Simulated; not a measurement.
Reactions of CH3F3SSiZn (`[CH3][Zn][S][Si](F)(F)F`).

Computed with an electronic-structure code on PBE0-D4/def2-TZVP structures; ΔE is electronic, products minus reactants. CCSD(T)/CBS is the MP2 limit (def2-TZVPP, def2-QZVPP) plus CCSD(T) − MP2 in def2-TZVPP, frozen cores. This one scheme is used for every species, atoms too. Functionals use def2-TZVPP. Open shells (•) are unrestricted, without spin–orbit coupling. Spin–orbit coupling would lower the free atoms: a little for C, F, S, Si. Elements past krypton have def2 core potentials. Bonds to Se, Te, Zn are less sure, by a few kJ/mol each and by 10 to 20 or more in all where they break to atoms, as the def2 sets lack core-valence functions. Scalar relativity is left out up to krypton. One conformer a species, not always the lowest.

```tsv
reaction	CCSD(T)/CBS(def2) (kJ/mol)
`[CH3][Zn][S][Si](F)(F)F` + `C[Si](C)(C)O` → `[CH3][Zn][O][Si](C)(C)C` + `F[Si](F)(F)S`	53
`[CH3][Zn][S][Si](F)(F)F` + `N=CO` → `[CH3][Zn][O]C=N` + `F[Si](F)(F)S`	78
`[CH3][Zn][S][Si](F)(F)F` → C• + 3 F• + 3 H• + S• + Si• + Zn (atom)	3843
`[CH3][Zn][S][Si](F)(F)F` + PH₃ → `[CH3][Zn][PH2]` + `F[Si](F)(F)S`	75
`[CH3][Zn][S][Si](F)(F)F` + H₂Te → `[CH3][Zn][TeH]` + `F[Si](F)(F)S`	?
`[CH3][Zn][S][Si](F)(F)F` + `FC(F)(F)[SeH]` → `[CH3][Zn][Se]C(F)(F)F` + `F[Si](F)(F)S`	3
`[CH3][Zn][S][Si](F)(F)F` + `CC=O` → `[CH3][Zn][CH2]C=O` + `F[Si](F)(F)S`	?
```

(1) Fill in the missing values. (An estimate is asked.)

Largest T1 diagnostic: 0.017, for Zn (atom).

## Answers

(1) The program gave: `[CH3][Zn][S][Si](F)(F)F` + H₂Te → `[CH3][Zn][TeH]` + `F[Si](F)(F)S`: -2.0 kJ/mol; `[CH3][Zn][S][Si](F)(F)F` + `CC=O` → `[CH3][Zn][CH2]C=O` + `F[Si](F)(F)S`: +125.4 kJ/mol.

Wall times of runs on species here (3 to 19 atoms): PBE0-D4/def2-TZVPP single point (14 runs), 0.25 to 14 s each on 2 to 4 threads, plus one NVIDIA H100 GPU for 3 of the runs; PBE0-D4/def2-TZVP vibrational analysis (12 runs), 1.5 s to 3.2 min each on 2 to 4 threads, plus one NVIDIA H100 GPU for 3 of the runs. They ran on various AMD EPYC and Arm Neoverse processors (where recorded). Some hosts and some GPUs were shared with other jobs. The program was a development build.
